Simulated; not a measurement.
Question: Isoelectronic series with 20 electrons, all held in the configuration [Ar] 4s2, which need not be the ground one along the series. Calculated with a radial shooting solver on a logarithmic mesh with Libxc functionals: scalar-relativistic Kohn-Sham, PBE, spin-polarised, spherical densities, point nucleus. Total energies (hartree) and orbital eigenvalues (hartree):

ion,E (hartree),4s,3p
Ca,-680.32517,-0.13841,-1.02928
V3+,-946.15385,-1.21193,-3.39457
Fe6+,-1258.71521,-2.93941,-6.86794
Cu9+,-1618.29433,-5.27231,-11.39010
Ge12+,-2025.32469,-8.19975,-16.94745
Sr18+,-2983.94027,-15.83580,-31.16169
Nb21+,-3536.83558,-20.55156,-39.82505
Ru24+,-4139.80337,-25.87385,-49.53371
Ag27+,-4793.71578,-31.81061,-60.29535
Sn30+,-5499.54143,-38.37110,-72.11882
I33+,-6258.35325,-45.56597,-85.01404
Ba36+,-7071.3378,-53.40725,-98.99200
Pr39+,-7939.8067,-61.90847,-114.0647
Sm42+,-8865.2095,-71.08481,-130.2451
Tb45+,-9849.1496,-80.95320,-147.5472
Er48+,-10893.4031,-91.53258,-165.9861
Lu51+,-11999.9411,-102.8441,-185.5778
W54+,-13170.9564,-114.9114,-206.3396
Ir57+,-14408.8972,-127.7611,-228.2898
Hg60+,-15716.5060,-141.4229,-251.4477
Bi63+,-17096.8703,-155.9307,-275.8340
Rn66+,-18553.4840,-171.3226,-301.4706
Ac69+,-20090.3256,-187.6422,-328.3804

Estimate the row of Br15+.

Answer: E (hartree) -2480.33548; 4s -11.72012; 3p -23.53733.

Cost: 24 timed runs behind this took 0.13 to 0.15 s of wall time each (median 0.14 s), on one thread (processor not recorded).
